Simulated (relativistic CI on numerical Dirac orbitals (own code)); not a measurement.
# What each ingredient does to the levels of Pa⁷²⁺

Base calculation: Dirac-Coulomb-Breit CI, orbitals from a KLI potential per configuration, model QED (radiative potential, 1s self-energy scaled to tabulated hydrogen-like ionisation energies), unscaled Slater integrals.

Configurations in the expansion (outside the closed core [Ne]): 3s²3p⁶3d, 3s²3p⁵3d², 3s3p⁶3d², 3s²3p⁶4s, 3s²3p⁶4p, 3s²3p⁶4d, 3s²3p⁵3d4s, 3s²3p⁶4f, 3s²3p⁵3d4p, 3p⁶3d³, 3p⁵3d⁴, 3p⁵3d³4s. Double excitations out of closed p, d and f shells are left out; levels of such configurations are missing from the list, as are those of other unlisted configurations, and high levels can miss mixing partners. These lack a partner that the ground configuration has and come out too high: 3s²3p⁵3d4p.

The lowest level and the first level of each name with at least 55 % of one term (blank where a level has no safe partner in the second run):

| Level | Base (eV) | Shift (eV) |
| --- | --- | --- |
| 3s²3p⁶3d ²D3/2 | 0.00 | 0.00 |
| 3s²3p⁶3d ²D5/2 | 202.57 | 0.00 |
| 3s²3p⁵3d² ⁴D°1/2 | 338.83 | +0.53 |
| 3s²3p⁵3d² ⁴G°9/2 | 532.28 | +0.53 |
| 3s²3p⁵3d² ²H°11/2 | 546.25 | +0.53 |
| 3s²3p⁵3d² ²G°9/2 | 569.75 | +0.53 |
| 3s²3p⁵3d² ²F°5/2 | 603.38 | +0.53 |
| 3s²3p⁵3d² ²P°1/2 | 611.10 | +0.53 |
| 3s²3p⁵3d² ⁴G°11/2 | 733.70 | +0.53 |
| 3s3p⁶3d² ⁴F3/2 | 1598.58 | +0.72 |
| 3s3p⁶3d² ⁴F7/2 | 1796.66 | +0.72 |
| 3s3p⁶3d² ⁴P3/2 | 1810.84 | +0.72 |
| 3s3p⁶3d² ²G9/2 | 1818.09 | +0.72 |
| 3s3p⁶3d² ²F5/2 | 1822.36 | +0.72 |
| 3s3p⁶3d² ²G7/2 | 1829.61 | +0.72 |
| 3s3p⁶3d² ²P1/2 | 1840.54 | +0.72 |
| 3s3p⁶3d² ⁴F9/2 | 2000.38 | +0.72 |

At this charge energies of transitions that change n are usually good to better than 1 %, and those within a shell (Δn = 0) to a few per cent.

Problem. One thing was changed in a second run, which moved the levels as shown. Which?
A. QED terms removed
B. Breit term removed
C. P86 correlation estimate
D. configuration mixing switched off

Solution. C. P86 correlation estimate. A correlation estimate moves all levels of a configuration together before mixing; mixed levels move by a weighted share.

LS names give the leading component of a level, which can be under half, so a name can repeat, a term be missing and a line seem to break the LS rules.

Of two timed runs behind this, the shorter needed 0.34 s of wall time and the longer 0.36 s, on one thread of Intel Xeon 6975P-C (Granite Rapids). The hosts were shared, so the times are rough.
